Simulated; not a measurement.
The numbers below are computed, except where a source is named.
Ti I, 22 electrons, occupied as [Ar] 3d2 4s2 (the NIST ground configuration). Level of theory: scalar-relativistic Kohn-Sham, PBE, spin-polarised, spherical densities, point nucleus; open shells are filled with parallel spins first (a radial shooting solver on a logarithmic mesh with Libxc functionals).

Radial electron density D(r) = 4 pi r^2 rho(r):

r (bohr)  D(r) (e/bohr)    spin D(r)
0.002631         0.5997     3.94e-07
0.003481          1.004     6.26e-07
0.004606          1.661     9.38e-07
0.006094          2.703   0.00000124
0.008128          4.364   0.00000113
0.01076           6.757    -7.24e-07
0.01423           10.08  -0.00000815
0.01883           14.33   -0.0000314
0.02511           19.24   -0.0000985
0.03323           23.56    -0.000265
0.04396           25.99    -0.000644
0.05817           25.40     -0.00140
0.07697           22.30     -0.00257
0.1027            19.62     -0.00341
0.1358            21.01    -0.000290
0.1797            25.80       0.0169
0.2378            27.92       0.0698
0.3171            22.00        0.196
0.4196            12.41        0.420
0.5552            7.966        0.742
0.7346            9.546         1.07
0.9798            9.903         1.21
1.296             6.371         1.07
1.715             2.807        0.760
2.27              1.316        0.442
3.027            0.8958        0.194
4.005            0.5416       0.0489
5.3              0.2019    -0.000468
7.012           0.04176     -0.00378
9.352          0.003781    -0.000732
12.37         0.0001385   -0.0000420

D(r) has 3 maxima, at r = 0.0480, 0.227, 0.869 bohr, and minima at 0.109, 0.569 bohr, inside which lie 2.14, 10.44 electrons.

Time and hardware: the calculation behind this took 0.16 s (wall time) on one thread (processor not recorded).
